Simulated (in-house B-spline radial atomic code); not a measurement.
Radial electron density of the radium ion Ra⁵⁺, [Xe] 4f14 5d10 6s2 (6p1/2)2 (6p3/2)1. Computed with a radial B-spline atomic code at the basis-set limit: Dirac-Hartree-Fock, average of the jj configuration, Fermi nucleus of rms radius 5.7211 fm.

Columns: r (bohr), 4πr²n(r) (electrons per bohr), bar.

```
0.000352    3.973 #
0.000439    5.547 #
0.000547    7.682 ##
0.000681    10.56 ###
0.000848     14.4 ####
 0.00106    19.59 #####
 0.00131    25.99 #######
 0.00164    34.66 #########
 0.00204    45.18 ############
 0.00254    57.94 ###############
 0.00316    72.65 ###################
 0.00394    88.87 #######################
  0.0049      105 ###########################
  0.0061    119.3 ###############################
  0.0076    129.5 ##################################
 0.00947    133.4 ###################################
  0.0118    130.4 ##################################
  0.0147    123.1 ################################
  0.0183    117.5 ###############################
  0.0228    120.7 ################################
  0.0284    135.9 ####################################
  0.0353    156.7 #########################################
   0.044    168.4 ############################################
  0.0548    159.9 ##########################################
  0.0682    140.8 #####################################
  0.0849      136 ####################################
   0.106    153.2 ########################################
   0.132    160.5 ##########################################
   0.164    132.8 ###################################
   0.204    99.76 ##########################
   0.254    101.6 ###########################
   0.317    113.9 ##############################
   0.394    93.15 ########################
   0.491    55.87 ###############
   0.612     37.1 ##########
   0.762    31.95 ########
   0.948    23.89 ######
    1.18    14.24 ####
    1.47    8.139 ##
    1.83     4.62 #
    2.28    2.043 #
    2.84   0.5684 
    3.54  0.08508 
     4.4 0.006193 
    5.48 0.0001748 
    6.83 1.542e-06
```

On this grid the curve has 4 maxima, near 0.00947, 0.044, 0.132, 0.317 bohr.

The 6s1/2 radial function P(r) = rR(r), positive near the nucleus, with its small component Q(r) (sign convention: Q ≈ (P' + κP/r)/2c):

```json
{"r (bohr)": "0.000227", "P": "0.01867", "Q": "-0.005993"}
{"r (bohr)": "0.000352", "P": "0.02605", "Q": "-0.008972"}
{"r (bohr)": "0.000547", "P": "0.03598", "Q": "-0.01288"}
{"r (bohr)": "0.000848", "P": "0.04889", "Q": "-0.01798"}
{"r (bohr)": "0.00131", "P": "0.06499", "Q": "-0.0245"}
{"r (bohr)": "0.00204", "P": "0.08417", "Q": "-0.03278"}
{"r (bohr)": "0.00316", "P": "0.1033", "Q": "-0.0423"}
{"r (bohr)": "0.0049", "P": "0.1163", "Q": "-0.05193"}
{"r (bohr)": "0.0076", "P": "0.1106", "Q": "-0.05872"}
{"r (bohr)": "0.0118", "P": "0.06815", "Q": "-0.05748"}
{"r (bohr)": "0.0183", "P": "-0.02336", "Q": "-0.04191"}
{"r (bohr)": "0.0284", "P": "-0.1379", "Q": "-0.0102"}
{"r (bohr)": "0.044", "P": "-0.1702", "Q": "0.02426"}
{"r (bohr)": "0.0682", "P": "0.002766", "Q": "0.03189"}
{"r (bohr)": "0.106", "P": "0.2414", "Q": "-6.961e-05"}
{"r (bohr)": "0.164", "P": "0.06596", "Q": "-0.02389"}
{"r (bohr)": "0.254", "P": "-0.3464", "Q": "0.0003042"}
{"r (bohr)": "0.394", "P": "0.02907", "Q": "0.01593"}
{"r (bohr)": "0.612", "P": "0.5287", "Q": "-0.004663"}
{"r (bohr)": "0.948", "P": "-0.2441", "Q": "-0.008936"}
{"r (bohr)": "1.47", "P": "-0.9539", "Q": "0.001948"}
{"r (bohr)": "2.28", "P": "-0.5346", "Q": "0.003216"}
{"r (bohr)": "3.54", "P": "-0.0777", "Q": "0.0005764"}
{"r (bohr)": "5.48", "P": "-0.001872", "Q": "1.523e-05"}
```

Cost: the calculation behind this took 1.2 s (wall time) on one thread (processor not recorded).
